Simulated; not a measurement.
A set of 12 reactions (substitution), with CCSD(T)/CBS values in kJ/mol:

```
                                                                                           reaction     ΔE
                     `FC(F)OC(F)(F)F` + `[OH][SnH]([F])[F]` → `[F][SnH]([F])[O]C(F)(F)F` + `OC(F)F`  -29.4
                                        `FC(F)OC(F)(F)F` + `OC(F)CF` → `FCC(F)OC(F)F` + `OC(F)(F)F`  -16.1
`C[O][Sn]([OH])([F])[Cl]` + `C[SiH2][NH][AlH2]` → `C[SiH2][N](C)[AlH2]` + `[OH][Sn]([OH])([F])[Cl]`  -12.7
                                            `Cc1ccc(C)cc1` + `N=C=[Se]` → `CN=C=[Se]` + `Cc1ccccc1`   21.0
                                     `[CH3][Zn][CH]1B[SiH2]1` + HBr → `BrC1B[SiH2]1` + `[CH3][ZnH]`  120.7
                                                  `Cc1ccc(C)cc1` + `CNC` → `Cc1ccc(N(C)C)cc1` + CH₄   -2.2
                                      `Cc1ccc(C)cc1` + `BC(O)[SiH3]` → `BC([SiH3])OC` + `Cc1ccccc1`   51.3
     `C[O][Sn]([OH])([F])[Cl]` + `C[SiH2]N[SiH3]` → `C[SiH2]N(C)[SiH3]` + `[OH][Sn]([OH])([F])[Cl]`  -17.5
                                                        `Cc1ccc(C)cc1` + NH₃ → `Cc1ccc(N)cc1` + CH₄   11.8
                                                `FC(F)OC(F)(F)F` + CH₃NH₂ → `CNC(F)(F)F` + `OC(F)F`  -48.8
                                        `Cc1ccc(C)cc1` + `O[SiH](O)O` → `CO[SiH](O)O` + `Cc1ccccc1`   65.8
                                                        `Cc1ccc(C)cc1` + H–F → `Cc1ccc(F)cc1` + CH₄   38.6
```

Gas-phase electronic energies from the program, PBE0-D4/def2-TZVP geometries. CBS: MP2 limit from def2 TZ/QZ plus the TZ coupled-cluster correction, frozen cores. This one scheme is used for every species. DFT in def2-TZVPP. B3LYP here is the variant with VWN-RPA as its local correlation; programs differ in this. def2 core potentials past Kr. For Br, Se, Sn outer-core shells are correlated without core-valence functions, which leaves a few kJ/mol of doubt a bond. Scalar relativity is left out up to krypton. Each species was taken in one conformer, which may not be the lowest.

(1) Give the mean, mean absolute and largest difference (level minus CCSD(T)/CBS, kJ/mol) for: PBE-D4, r2SCAN-D4, B3LYP-D4, ωB97X-V, ωB97M-V, PBE, r2SCAN, B3LYP, MP2/def2-TZVPP, SCS-MP2/def2-TZVPP, CCSD(T)/def2-TZVPP, MP2/def2-QZVPP, SCS-MP2/def2-QZVPP, MP2/CBS(def2). (An estimate is asked.)

The largest T1 diagnostic in the set is 0.016, for `N=C=[Se]` (customary mark 0.02).

CCSD(T)/CBS is a level of theory with its own doubt, and the functionals carry their triple-zeta basis error, so these figures describe this set and don't rank the functionals.

Results:

(1) Computed: 
| level | mean | mean absolute | largest |
| --- | --- | --- | --- |
| PBE-D4 | -5.6 | 6.2 | -18.5 |
| r2SCAN-D4 | -3.9 | 5.5 | -22.2 |
| B3LYP-D4 | -6.2 | 7.1 | -22.5 |
| ωB97X-V | -3.9 | 4.7 | -18.5 |
| ωB97M-V | -3.4 | 3.7 | -16.5 |
| PBE | -5.5 | 6.8 | -23.5 |
| r2SCAN | -3.9 | 5.7 | -24.0 |
| B3LYP | -6.0 | 9.1 | -26.7 |
| MP2/def2-TZVPP | 0.4 | 3.3 | 7.2 |
| SCS-MP2/def2-TZVPP | -0.9 | 1.4 | -6.8 |
| CCSD(T)/def2-TZVPP | -1.0 | 1.6 | -4.8 |
| MP2/def2-QZVPP | 1.1 | 3.8 | 10.2 |
| SCS-MP2/def2-QZVPP | -0.2 | 1.4 | -4.4 |
| MP2/CBS(def2) | 1.4 | 4.3 | 12.0 |

Wall-clock times of runs on species here (2 to 23 atoms): PBE-D4/def2-TZVPP single point (34 runs), 0.2 to 12 s each on 2 to 4 threads, plus one NVIDIA H100 GPU for 9 of the runs; B3LYP-D4/def2-TZVPP single point (34 runs), 0.25 to 13 s each on 2 to 4 threads, plus one NVIDIA H100 GPU for 9 of the runs; B97M-V/def2-TZVPP single point (29 runs), 0.45 to 24 s each on 2 to 4 threads, plus one NVIDIA H100 GPU for 7 of the runs; wB97M-V/def2-TZVPP single point (34 runs), 0.55 to 31 s each on 2 to 4 threads, plus one NVIDIA H100 GPU for 9 of the runs; PBE0-D4/def2-TZVP relaxation (34 runs), 0.76 to 96 s each on 2 to 4 threads, plus one NVIDIA H100 GPU for 9 of the runs; PBE0-D4/def2-TZVP vibrational analysis (26 runs), 1.2 s to 5.2 min each on 2 to 4 threads, plus one NVIDIA H100 GPU for 4 of the runs. They ran on various AMD EPYC, Arm Neoverse and Intel Xeon processors (where recorded). Some hosts and some GPUs were shared, and the program was a development build.
